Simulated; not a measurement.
PBE against PBE0 for [GeBr2]+. Each level is taken at its own relaxed geometries (where no basis is named, def2-TZVP; DFT functionals carry a dispersion term only where D3 is named).

The structure compared is the lowest at PBE0 among those that both levels reach and that pass the checks made (modes over 15 cm⁻¹, clear bonding, no singlet with degenerate open orbitals and, where defined, T1 under 0.022 for singlets or 0.03 for open shells and <S²> within 0.1 of the pure value). Its geometry at PBE:

```xyz
3

Ge    -0.0018    -0.0005     0.7390
Br     1.1047    -1.6387    -0.3680
Br    -1.1028     1.6393    -0.3709
```
Charge +1, spin multiplicity 2.

| quantity | PBE | r2SCAN | B3LYP (VWN5) | PBE0 |
|---|---|---|---|---|
| mean Br–Ge bond of the doublet (Å) | 2.266 | 2.234 | 2.266 | [?] |
| highest mode of the doublet (cm⁻¹) | 336 | 361 | 331 | [?] |
| harmonic zero-point energy of the doublet (kcal/mol) | 0.97 | 1.05 | 0.97 | [?] |

Question: Estimate the withheld PBE0 values from the levels shown.

Answer: 
- mean Br–Ge bond of the doublet (Å), PBE0: 2.233
- highest mode of the doublet (cm⁻¹), PBE0: 362
- harmonic zero-point energy of the doublet (kcal/mol), PBE0: 1.05

PBE − PBE0: mean Br–Ge bond of the doublet (Å) +0.033; highest mode of the doublet (cm⁻¹) -27; harmonic zero-point energy of the doublet (kcal/mol) -0.08.

Open shells are unrestricted. Only some starts were tried; other isomers or loose complexes may lie lower. Multiplicity 4 is left out (borderline bonding at PBE0). Modes are matched by rank, not by symmetry. The multiplicity alone is fixed; the levels may sit in different spatial states. 

PBE0 is itself an approximate functional, so these are differences between two approximations. Differences are taken before rounding.
Like structures have the same bonds, angles within 12° and torsions within 30°; open shells and d-metal species must also agree within 0.045 Å and 12 % in the top mode, and such a diatomic may not be both longer by over 0.015 Å and stiffer by over 3 % at one level, to screen out the grossest mismatches of electronic state.
Bonds are judged by distance (1.2 times the sum of covalent radii, 1.32 for bridging hydrogen, 1.5 where pieces are held stiffly; atoms across a flat four-ring of two O, N, S or halogen bridges, and doubly bridged s-block atoms, are not joined).
